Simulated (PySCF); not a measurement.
## 29Si chemical shifts

[PySCF 2.14.0 with density-fitted response routines: GFN2-xTB structure; NMR shieldings at PBE0/pcSseg-1/GIAO; a single conformation; no solvent model; relativity neglected; equivalent nuclei averaged]

Shieldings were converted by a linear fit to measured shifts: 29Si: δ = 279.94 − 0.822σ (rms 8.9 ppm, 72 shifts, 25.8 ppm with the 6 outliers that the fit left out vs TMS, solution or neat liquid). Occasional misses reach two or three times the rms, and more in compound classes unlike the fitted ones.

(1) Give the 29Si shifts of `N#C[C@H]1C[Si@H](S[SiH3])C1`, `N#C[SiH2][Si@@](N)(C#N)S[SiH3]`, `C/C=N/N([SiH3])CC(F)(F)F`, `C=C(C)[C@@H]1C[SiH2][C@@H]1CF`.

(2) Order these by 29Si shift, lowest first.
A. C[C@@H]1N[SiH2]N[C@H]1C(F)(F)F
B. C=C(C)[Si@@H]1CCC[C@H]1F
C. Cc1ccccc1NN[SiH3]
D. C=C/C(C)=N/[C@@H]([SiH3])CC#N
E. N[SiH2]NC/C=C/C(F)(F)F

## Answers

(1) 
```
                                                      compound                                             environment  δ (ppm)
     [N:1]#[C:2][C@H:3]1[CH2:4][Si@H:5]([S:6][SiH3:7])[CH2:8]1  Si5: silicon bonded to 2 C, S, H, in a 4-membered ring      2.2
     [N:1]#[C:2][C@H:3]1[CH2:4][Si@H:5]([S:6][SiH3:7])[CH2:8]1                           Si7: silicon bonded to S, 3 H    -57.3
[N:1]#[C:2][SiH2:3][Si@@:4]([NH2:5])([C:6]#[N:7])[S:8][SiH3:9]                      Si4: silicon bonded to C, N, S, Si    -35.7
[N:1]#[C:2][SiH2:3][Si@@:4]([NH2:5])([C:6]#[N:7])[S:8][SiH3:9]                           Si9: silicon bonded to S, 3 H    -57.2
[N:1]#[C:2][SiH2:3][Si@@:4]([NH2:5])([C:6]#[N:7])[S:8][SiH3:9]                       Si3: silicon bonded to C, Si, 2 H    -91.2
                                      C/C=N/N([SiH3])CC(F)(F)F                                silicon bonded to N, 3 H    -58.4
                                 C=C(C)[C@@H]1C[SiH2][C@@H]1CF        silicon bonded to 2 C, 2 H, in a 4-membered ring    -41.9
```

(2) D (-63.0 ppm, silicon bonded to C, 3 H), C (-54.8 ppm, silicon bonded to N, 3 H), E (-38.1 ppm, silicon bonded to 2 N, 2 H), A (-27.1 ppm, silicon bonded to 2 N, 2 H, in a 5-membered ring), B (-11.4 ppm, silicon bonded to 3 C, H, in a 5-membered ring).

Run times: 9 timed runs behind this (PBE0/pcSseg-1 NMR shielding; inputs of 16 to 22 atoms) took 42 s to 2.1 min of wall time each (median 65 s), on one thread of various Arm Neoverse and Intel Xeon processors (where recorded). Some hosts were shared with other jobs.
